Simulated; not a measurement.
`CC(C)OB(N)F` + `C[SiH2]C(F)S` → `CC(C)OB(F)S` + `C[SiH2]C(N)F`  (redistribution)

Calculated with an electronic-structure code (gas phase, PBE0-D4/def2-TZVP geometries, no zero-point term in ΔE). CCSD(T)/CBS adds triple-zeta CCSD(T) − MP2 to the extrapolated MP2 energy (def2 sets, frozen cores). DFT in def2-TZVPP. B3LYP here is the variant with VWN-RPA as its local correlation; programs differ in this. Each species was taken in one conformer, which may not be the lowest.

```json
{"level": "r2SCAN-D4", "ΔE (kcal/mol)": "8.4"}
{"level": "B3LYP-D4", "ΔE (kcal/mol)": "9.0"}
{"level": "PBE", "ΔE (kcal/mol)": "7.5"}
{"level": "B3LYP", "ΔE (kcal/mol)": "8.6"}
{"level": "MP2/def2-TZVPP", "ΔE (kcal/mol)": "8.9"}
{"level": "CCSD/def2-TZVPP", "ΔE (kcal/mol)": "8.8"}
{"level": "CCSD(T)/def2-TZVPP", "ΔE (kcal/mol)": "8.5"}
{"level": "MP2/def2-QZVPP", "ΔE (kcal/mol)": "9.4"}
```

What does CCSD(T)/CBS give? (An estimate is asked.)

The program gave: +9.3 kcal/mol. The listed levels differ from it by -0.9, -0.3, -1.8, -0.7, -0.4, -0.5, -0.8, 0.1 kcal/mol.

Largest T1 diagnostic among the species: 0.012.

From PBE to PBE0 (25 % exact exchange), in def2-TZVPP and without D4, ΔE moves by +0.7 kcal/mol.

CCSD(T)/CBS has its own doubt, a few kJ/mol and more with outer-core shells, so smaller differences from it don't rank the levels.

Wall-clock times of runs on species here: PBE0-D4/def2-TZVP vibrational analysis (2 runs), 1.9 to 3.7 min each. They ran on 2 to 4 threads of AMD EPYC 7R13 (where recorded), plus one NVIDIA H100 GPU for one of the runs. Some shared hosts and GPUs; development build.
